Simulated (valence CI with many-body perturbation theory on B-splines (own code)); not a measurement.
**Valence orbitals of Rg LXXX**

Computed by relativistic CI+MBPT: four valence electrons over a frozen Dirac-Fock core [Ar] 3d10, a basis of 11 s, 11 p, 9 d, 7 f, 5 g, 2 h, 1 i functions for each j, with the one-electron correlation potential Σ1, the two-electron term Σ2, the three-electron term Σ3, Breit, model QED; selected CI, second order for the rest (own B-spline code, finite nucleus).

The last digits are not significant, and no measured levels were compared; by estimate large intervals hold to a few tenths of a per cent, small ones and those within an open d or f shell to about a per cent. The start configuration was taken from a lighter ion of the sequence.

These are the spectroscopic orbitals of the CI (the correlating ones are not listed), shaped by the core and the other valence electrons. h is the expectation value of the core's Dirac-Fock operator, without the valence repulsion; Σ1 is computed up to l = 3 at one energy for each symmetry, that of its lowest orbital but kept below the first core excitation, so for empty shells it is not the orbital's own correlation shift; Breit and QED include the response of the core.

```tsv
Orbital	h (hartree)	Σ1 (cm⁻¹)	Breit (cm⁻¹)	QED (cm⁻¹)	⟨r⟩ (bohr)
4s1/2	-293.42	-19824	88997	63248	0.2138
5s1/2	-175.99	-7159	39486	29304	0.3581
6s1/2	-117.19	-3485	20533	15750	0.5406
7s1/2	-83.583	-1989	12201	9448	0.7602
4p1/2	-285.89	-22402	138708	15204	0.2079
5p1/2	-172.3	-8144	62390	7046	0.3547
6p1/2	-115.13	-4013	32276	3825	0.5391
7p1/2	-82.33	-2305	19310	2306	0.7607
4p3/2	-251.41	-15101	57871	15047	0.2388
5p3/2	-155.85	-6238	27314	7273	0.3941
6p3/2	-106.03	-3249	17857	4060	0.5869
7p3/2	-76.767	-1925	10916	2495	0.8170
4d3/2	-240.91	-19051	54860	-1029	0.2251
5d3/2	-150.74	-7576	26262	-348	0.3839
6d3/2	-103.17	-3902	14613	-153	0.5800
4d5/2	-234.64	-16587	35744	1536	0.2326
5d5/2	-147.63	-6555	16382	881	0.3931
6d5/2	-101.4	-3376	9225	533	0.5909
4f5/2	-224.09	-17613	27009	-1922	0.2053
5f5/2	-142.86	-5835	11423	-912	0.3699
4f7/2	-222.04	-15718	13612	-519	0.2086
5f7/2	-141.74	-5261	5852	-204	0.3739
5g7/2	-139.08		1708	-285	0.3342
5g9/2	-138.56		420	52.3	0.3364
```

Among the shells of the start configuration 4s2 4p2, Σ1 is largest in size for 4p1/2, where it is 0.036 % of h.

Lowest root of each symmetry, sizes in configuration state functions:

```
J  Parity  Roots  Reference  Variational  Second order  Change by selected CI (cm⁻¹)  Change by second order (cm⁻¹)
0    even      8         36        16129         47900                        -14936                              0
1    even     12         74        39997        198471                        -12246                             -5
2    even     18        109        39994        254625                        -12859                            -34
3    even     13         97        39999        261880                        -17422                            -63
4    even      7         82        39999        270384                        -19292                            -37
5    even      2         47        25162        188407                        -12327                            -22
0     odd      4         17        10884         41599                        -13596                             -3
1     odd      8         46        31593        130068                        -16385                             -4
2     odd     11         58        39998        210408                        -14235                            -11
3     odd      9         53        39998        248095                        -16014                            -38
4     odd      3         37        31136        215309                        -24532                            -12
```

The calculation behind this needed 3.5 min (wall time) on one thread of Arm Neoverse V1. The host was shared, so the time is rough.
